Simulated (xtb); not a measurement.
C3H3, charge -1, singlet, geometry from GFN2-xTB; GFN2-xTB (xtb).

A correct input:

xtb was given this input:
```
$ xtb mol.xyz --gfn 2 --chrg -1 --uhf 0 --json

# file mol.xyz
6

C     -0.00058846    -0.06735310     0.13145175
C      0.01272709     0.42165409     1.28692893
C     -0.00916618    -0.23508926    -1.20054090
H      0.00817204    -0.08669387     2.25254432
H      0.90933867    -0.33006222    -1.78374476
H     -0.93534543    -0.29851433    -1.77583821
```

It converges to -7.98003 Eh.

Edit:
```diff
-$ xtb mol.xyz --gfn 2 --chrg -1 --uhf 0 --json
+$ xtb mol.xyz --gfn 2 --chrg -1 --uhf 0 --optimise --json
```

Q: What does the program do after this edit?

A: An option is misspelt. The program ignores the option; the run is otherwise unchanged.

Edit:
```diff
-C     -0.00058846    -0.06735310     0.13145175
-C      0.01272709     0.42165409     1.28692893
-C     -0.00916618    -0.23508926    -1.20054090
-H      0.00817204    -0.08669387     2.25254432
-H      0.90933867    -0.33006222    -1.78374476
-H     -0.93534543    -0.29851433    -1.77583821
+C    -0.00111203   -0.12727891    0.24840781
+C     0.02405071    0.79681075    2.43194322
+C    -0.01732157   -0.44425432   -2.26869350
+H     0.01544292   -0.16382767    4.25669185
+H     1.71840104   -0.62372720   -3.37078907
+H    -1.76754669   -0.56411033   -3.35584786
```

Q: Predict the outcome of the edited job.

A: Coordinates in bohr were typed where the program reads ångström. The run ends without an error, but with the wrong result: -7.20851 Eh against -7.98003 Eh for the correct input (484.1 kcal/mol). Signs: gap 0.01 eV in place of 4.26 eV; gradient norm 0.103 Eh/bohr in place of 0.000 Eh/bohr.

Edit:
```diff
-$ xtb mol.xyz --gfn 2 --chrg -1 --uhf 0 --json
+$ xtb mol.xyz --gfn 2 --chrg 0 --uhf 0 --json
```

Q: Predict the outcome of the edited job.

A: The charge was typed as 0. The run ends without an error, but with the wrong result: -7.78923 Eh against -7.98003 Eh for the correct input (119.7 kcal/mol). Signs: gap 4.51 eV in place of 4.26 eV; gradient norm 0.063 Eh/bohr in place of 0.000 Eh/bohr.

Edit:
```diff
-$ xtb mol.xyz --gfn 2 --chrg -1 --uhf 0 --json
+$ xtb mol.xyz --gfn 2 --chrg -1 --uhf 0 --alpb dsmo --json
```

Q: Predict the outcome of the edited job.

A: The solvent name is misspelt. The program stops before any SCF cycle: `-1- solv_model_loadInternalParam: solvent: 'dsmo' is not parametrized`.
